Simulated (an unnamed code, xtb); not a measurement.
One start relaxed at several levels (xtb for GFN2-xTB, else the unnamed code in def2-SVP; the unnamed code runs restricted): O4Si4, start arrangement: square antiprism, atoms in the order Si-O-Si-O-Si-O-Si-O.

```xyz
8

Si     0.1604     1.3794    -0.3259
O     -0.9395     0.6884     0.8234
Si     0.2898    -0.4251     1.3304
O      1.3897     0.2658     0.1810
Si    -1.0943     0.3102    -0.8607
O     -1.0028    -0.9657     0.3105
Si     0.6442    -1.2645    -0.1438
O      0.5526     0.0114    -1.3150
```
Charge 0, spin multiplicity 1.

Saddle points are followed down their imaginary modes. Bonds are judged by distance (1.2 times the sum of covalent radii, 1.32 for bridging hydrogen, 1.5 where pieces are held stiffly; atoms across a flat four-ring of two O, N, S or halogen bridges, and doubly bridged s-block atoms, are not joined).

```json
[
 {"level": "GFN2-xTB", "first stationary point": "saddle of order 2, 146i, 146i cm⁻¹", "lowering from it (kcal/mol)": "55.5", "final structure": "three-dimensional, 8 bonds (1 O with 1 neighbour, 3 O with 2 neighbours, 3 Si with 2 neighbours, 1 Si with 3 neighbours)", "point group": "Cs", "O–Si bonds (Å)": "1.511 to 1.653", "lowest mode (cm⁻¹)": "26", "rough cost (core-s, shared machine)": "-"},
 {"level": "PBE", "first stationary point": "minimum", "lowering from it (kcal/mol)": "0.0", "final structure": "three-dimensional, 12 bonds (4 O with 3 neighbours, 4 Si with 3 neighbours)", "point group": "Td", "O–Si bonds (Å)": "1.883", "lowest mode (cm⁻¹)": "274", "rough cost (core-s, shared machine)": "100"},
 {"level": "PBE0", "first stationary point": "minimum", "lowering from it (kcal/mol)": "0.0", "final structure": "three-dimensional, 12 bonds (4 O with 3 neighbours, 4 Si with 3 neighbours)", "point group": "Td", "O–Si bonds (Å)": "1.859", "lowest mode (cm⁻¹)": "291", "rough cost (core-s, shared machine)": "200"}
]
```

The multiplicity was held at 1; other spin states were not compared, and one may lie lower.
GFN2-xTB: Another start of this set ends 9.67 kcal/mol lower at this level (three-dimensional, 8 bonds (4 O with 2 neighbours, 4 Si with 2 neighbours); D2d).
PBE: Another start of this set ends 11.1 kcal/mol lower at this level (three-dimensional, 8 bonds (4 O with 2 neighbours, 4 Si with 2 neighbours); D2d).
PBE0: Another start of this set ends 9.01 kcal/mol lower at this level (three-dimensional, 8 bonds (4 O with 2 neighbours, 4 Si with 2 neighbours); D2d).
